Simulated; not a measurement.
Ionisation ladder of berkelium, from Bk79+ to Bk81+. Each ion is in the ground configuration listed by NIST, and IE = E(next ion) - E(this ion). All-electron calculation, scalar-relativistic Kohn-Sham, PBE, spin-polarised, spherical densities, point nucleus; open shells are filled with parallel spins first (spin-orbit coupling, left out, can overturn this in heavy ions). Program: a radial shooting solver on a logarithmic mesh with Libxc functionals.

\begin{tabular}{lrrrrrrrrr}
species & configuration & E (hartree) & IE, Delta-SCF (eV) & -e(HOMO) (eV) & HOMO & <r> HOMO (bohr) & IE, NIST (eV) & kind & error (eV) \\ \hline
Bk79+ & [Ar] & -24139.1060 & 11374.1 & 11297.9 & 3p & 0.132 & 11020 & theory & +354.1 \\
Bk80+ & [Ne] 3s2 3p5 & -23721.1145 & 11543.5 & 11467.7 & 3p down & 0.132 & 11190 & theory & +353.5 \\
Bk81+ & [Ne] 3s2 3p4 & -23296.9005 & 11709.8 & 11635.4 & 3p down & 0.131 & 11380 & theory & +329.8 \\
\end{tabular}

Reference values: NIST Atomic Spectra Database (exp. = measured, semi-emp. = semi-empirical, theory = theoretical value adopted there). The ionisation energy per charge of the ion left behind rises most, in proportion, at Bk80+ ([Ne] 3s2 3p5), from 142.18 to 142.51 eV. Open shells are spherical and high-spin; term and fine-structure splittings are not resolved. Spin-orbit splitting is averaged out at the scalar-relativistic level.

Timing: 4 timed runs behind this took 0.11 to 3.4 s of wall time each, on one thread (processor not recorded).
